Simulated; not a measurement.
Reactions of FH5SSi2 (`F[SiH2][SiH2]S`).

Isolated molecules relaxed with PBE0-D4/def2-TZVP; ΔE leaves out vibrations. CBS: MP2 limit from def2 TZ/QZ plus the TZ coupled-cluster correction, frozen cores. This one scheme is used for every species. DFT in def2-TZVPP. For Na outer-core shells are correlated without core-valence functions, which leaves a few kJ/mol of doubt a bond. Each species was taken in one conformer, which may not be the lowest. Close contacts that the SMILES don't draw, and that count in the energies: Cl···B 2.14 Å in `S[SiH2]BCCl`.

```
                                                      reaction  CCSD(T)/CBS(def2) (kJ/mol)
         `F[SiH2][SiH2]S` + `BCCl` → `S[SiH2]BCCl` + `F[SiH3]`                           ?
   `F[SiH2][SiH2]S` + `N[SiH3]` → `[SiH3]N[SiH2]S` + `F[SiH3]`                         -78
                 `F[SiH2][SiH2]S` + H₂ → `[SiH3][SiH2]S` + H–F                          98
              `F[SiH2][SiH2]S` + HCl → `F[SiH2][SiH2]Cl` + H₂S                         -34
`F[SiH2][SiH2]S` + `[Na][Cl]` → `F[SiH2][SiH2]Cl` + `[Na][SH]`                          44
```

**Question.** Fill in the missing values. (An estimate is asked.)

**Answer.** Computed: `F[SiH2][SiH2]S` + `BCCl` → `S[SiH2]BCCl` + `F[SiH3]`: -12.0 kJ/mol.

Largest T1 diagnostic: 0.012, for `F[SiH2][SiH2]S`.

Wall times of runs on species here (2 to 11 atoms): PBE0-D4/def2-TZVPP single point (14 runs), 0.05 to 4.7 s each; PBE0-D4/def2-TZVP vibrational analysis (11 runs), 0.15 s to 2.8 min each. They ran on 2 to 4 threads of various AMD EPYC and Arm Neoverse processors (where recorded). Some hosts were shared with other jobs. The program was a development build.
